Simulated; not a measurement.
# Molecular dynamics of CS₂

The input (input.yaml):

```yaml
accuracy: low
crystal:
  lattice:
    - [8.434327, 0.0, 0.0]
    - [0.0, 8.434327, 0.0]
    - [0.0, 0.0, 8.434327]
  atoms:
    - { symbol: S, position: [0.53339357, 0.93418768, 0.51876962] }
    - { symbol: C, position: [0.40220607, 0.90731923, 0.39136384] }
    - { symbol: S, position: [0.27241278, 0.8751961, 0.26468116] }
    - { symbol: S, position: [0.87707686, 0.47959822, 0.19914733] }
    - { symbol: C, position: [0.86853428, 0.65532655, 0.25586763] }
    - { symbol: S, position: [0.85873435, 0.82959003, 0.31375096] }
    - { symbol: S, position: [0.23467926, 0.52287694, 0.04070216] }
    - { symbol: C, position: [0.36987141, 0.50686091, 0.16499408] }
    - { symbol: S, position: [0.50436301, 0.4945792, 0.29013253] }
    - { symbol: S, position: [0.74975934, 0.55771053, 0.59326627] }
    - { symbol: C, position: [0.83709072, 0.45726615, 0.72030716] }
    - { symbol: S, position: [0.92812643, 0.36095253, 0.8483765] }
    - { symbol: S, position: [-0.09590774, 0.97388929, 0.73082965] }
    - { symbol: C, position: [0.02763152, 0.84225859, 0.69174665] }
    - { symbol: S, position: [0.15015387, 0.7105851, 0.65174983] }
    - { symbol: S, position: [0.6236246, 1.11471263, 1.08038676] }
    - { symbol: C, position: [0.59520314, 0.95259828, 0.99758341] }
    - { symbol: S, position: [0.56750983, 0.79138624, 0.91366307] }
basis:
  ecutwfc: 420.0
kpoints:
  mp_grid: { grid: [1, 1, 1] }
hamiltonian:
  xc: lda
scf:
  occupations: { method: fermi_dirac, width: 0.05 }
  lower_state_search: "off"
md:
  timestep: 1.5
  n_steps: 300
  ensemble: nvt_langevin
  temperature: 400.0
  initial_velocities: maxwell_boltzmann
  seed: 559465
  friction: 0.02
```

Command:

```bash
$ dft run input.yaml --threads 1 --pin off --max-ram 3072MiB --backend cpu --events-out ev --progress --plain --runs-dir out
```

It starts from a partly relaxed structure (largest force component 0.23 eV/Å).

Output, in part (step lines):

```
md step     0: t =     0.00 fs  T =   377.8 K  F+E_penalty+E_count = -11883.14629259 eV  E_kin = 0.878968 eV  (12 SCF iters)
md step     1: t =     1.50 fs  T =   355.0 K  F+E_penalty+E_count = -11883.12884279 eV  E_kin = 0.826026 eV  (9 SCF iters)
md step     2: t =     3.00 fs  T =   336.7 K  F+E_penalty+E_count = -11883.08231072 eV  E_kin = 0.783297 eV  (9 SCF iters)
md step     3: t =     4.50 fs  T =   321.1 K  F+E_penalty+E_count = -11883.02540282 eV  E_kin = 0.747026 eV  (9 SCF iters)
md step     4: t =     6.00 fs  T =   318.6 K  F+E_penalty+E_count = -11882.97547082 eV  E_kin = 0.741268 eV  (9 SCF iters)
md step     5: t =     7.50 fs  T =   319.1 K  F+E_penalty+E_count = -11882.93634798 eV  E_kin = 0.742424 eV  (8 SCF iters)
md step     6: t =     9.00 fs  T =   305.3 K  F+E_penalty+E_count = -11882.90555959 eV  E_kin = 0.710289 eV  (7 SCF iters)
md step     7: t =    10.50 fs  T =   264.3 K  F+E_penalty+E_count = -11882.87432402 eV  E_kin = 0.614887 eV  (6 SCF iters)
[... lines left out ...]
md step   300: t =   450.00 fs  T =   362.1 K  F+E_penalty+E_count = -11882.37234349 eV  E_kin = 0.842475 eV  (9 SCF iters)
```

The steps, from the saved trajectory:

```
time (fs)  T (K)  potential energy less start (eV)
      0.0    378                             0.000
     15.0    307                             0.382
     30.0    289                             0.395
     45.0    444                             0.219
     60.0    336                             0.400
     75.0    311                             0.458
     90.0    267                             0.512
    105.0    357                             0.694
    120.0    488                             0.614
    135.0    353                             0.593
    150.0    444                             0.564
    165.0    375                             0.719
    180.0    294                             0.796
    195.0    364                             0.494
    210.0    258                             0.662
    225.0    320                             0.667
    240.0    350                             0.561
    255.0    413                             0.638
    270.0    312                             0.784
    285.0    402                             0.572
    300.0    270                             0.669
    315.0    447                             0.650
    330.0    411                             0.621
    345.0    489                             0.624
    360.0    368                             0.625
    375.0    329                             1.026
    390.0    530                             0.595
    405.0    519                             0.745
    420.0    488                             0.710
    435.0    572                             0.662
    450.0    362                             0.774
```

All steps were run. A run of 0.45 ps of so small a system gives no equilibrium averages. Limits of this set-up: coarse k mesh, low accuracy level.

Mean squared displacements from the first frame to the last, about the centre of mass: S 0.78 Å², C 0.39 Å².

Last frame:

```xyz
18
Lattice="8.4343 0.0000 0.0000 0.0000 8.4343 0.0000 0.0000 0.0000 8.4343" Properties=species:S:1:pos:R:3
S 4.866 8.329 4.075
C 3.501 7.950 3.459
S 1.988 7.687 3.105
S 7.399 3.484 2.119
C 7.437 4.959 1.517
S 7.353 6.475 1.108
S 1.840 4.265 0.357
C 2.986 4.147 1.330
S 4.038 4.170 2.529
S 6.688 4.942 5.252
C 7.170 3.776 6.172
S 7.706 2.551 6.947
S -1.602 8.282 6.282
C -0.447 7.335 6.558
S 0.842 6.488 6.476
S 5.152 9.161 9.295
C 4.422 8.408 8.153
S 3.541 7.561 7.236
```

Run time: 2.9 min on 1 thread of AMD EPYC 9R45 96-Core Processor (Zen 5), on a shared host, peak memory 0.56 GiB.
